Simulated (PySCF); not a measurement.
These 2 structures share the formula C5H10Se. Level of theory: PBE0-D3(BJ)/def2-SVP geometry optimisation, gas phase (PySCF). One conformer each; no zero-point energy, no entropy. No frequencies were run at this level. Point groups hold within 0.08 Å.

Question: Rank from lowest to highest electronic energy at this level (kcal/mol).
A. `[CH3:1][C@@H:2]1[CH2:3][CH2:4][Se:5][CH2:6]1` with C1–C2–C3–C4 -177°, C2–C3–C4–Se5 39°, C3–C4–Se5–C6 -14°, C4–Se5–C6–C2 -14°
B. `[CH2:1]=[CH:2][CH2:3][C@@H:4]([CH3:5])[SeH:6]` with C1–C2–C3–C4 -115°, C2–C3–C4–C5 174°, C3–C4–Se6–H 178°

Answer: A (0.0), B (25.0).

As drawn, the higher has a C=C bond outside aromatic rings, which the lower lacks.

```tsv
SMILES	E (Eh)	E rel (kcal/mol)	dipole (D)	point group	A, B, C (MHz)
C[C@@H]1CC[Se]C1	-2597.16986	0.0	1.98	C1	4921, 1539, 1237
C=CC[C@@H](C)[SeH]	-2597.13009	25.0	1.51	C1	3293, 1321, 994.5
```

Q: How do the relative energies change in single points at PBE0/pcSseg-1 (no added dispersion term) on the same geometries?

A: 
```tsv
SMILES	PBE0-D3(BJ)/def2-SVP (kcal/mol)	PBE0/pcSseg-1 (kcal/mol)	shift
C[C@@H]1CC[Se]C1	0.0	0.0	0.0
C=CC[C@@H](C)[SeH]	25.0	23.1	-1.9
```

Each column counts from its own lowest isomer. The order is unchanged; the largest shift is 1.9 kcal/mol.

Wall times with 16 atoms in the input: PBE0/pcSseg-1 NMR shielding (2 runs), 23 to 26 s each; PBE0-D3(BJ)/def2-SVP geometry optimisation (2 runs), 46 s to 1.8 min each. They ran on one thread (processor not recorded). Each time covers all that its run computed.
